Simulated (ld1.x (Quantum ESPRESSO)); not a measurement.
**Transferability test, TM semilocal potential for Pu (Z = 94)**

Pu (Z = 94), norm-conserving Troullier–Martins (semilocal form), made with ld1.x (Quantum ESPRESSO) 7.5 (PBEsol, scalar-relativistic). Core [Xe] 4f14 5d10, reference 5f5 6s2 6p6 6d0 7s0 7p0 (charge +3). Waves: 6s (bound): rc 2.15 bohr; 6p (bound): rc 1.60 bohr; 6d (bound, empty): rc 3.85 bohr; 5f (bound): rc 1.60 bohr. Local part: the f channel. Core correction: Bessel-smoothed model core inside 1.40 bohr.

Energies are relative to the spin-unpolarised reference configuration 5f5 6s2 6p6 6d0 7s0 7p0; without spin polarisation the order of configurations can differ from experiment. Not all tests gave a result: 1 of 7 tests not solved or not reliable. Left out of the table: 5f6 6s2 6p6 6d0 7s0 7p2 (solver errors, printed error -7.3 eV).

| valence configuration | charge | ΔE all-electron (eV) | error AE − PS (meV) |
| --- | --- | --- | --- |
| 5f6 6s2 6p6 6d0 7s2 7p0 | 0 | -39.692 | +1513 |
| 5f6 6s2 6p6 6d0.5 7s1.5 7p0 | 0 | -38.412 | +1123 |
| 5f5 6s2 6p6 6d0 7s2 7p0 | +1 | -32.497 | +2869 |
| 5f6 6s2 6p6 6d0 7s1.5 7p0 | +0.5 | -37.146 | +1305 |

Question: What are ΔE and the potential's error for 5f6 6s2 6p6 6d0 7s0 7p0?

Answer: ΔE = -21.688 eV all-electron; the error (AE − PS) is -56 meV.

Question: What are ΔE and the potential's error for 5f6 6s2 6p6 6d0 7s1 7p0?

Answer: ΔE = -33.337 eV all-electron; the error (AE − PS) is +995 meV.

The run behind this took 2.6 s on one thread (processor not recorded).
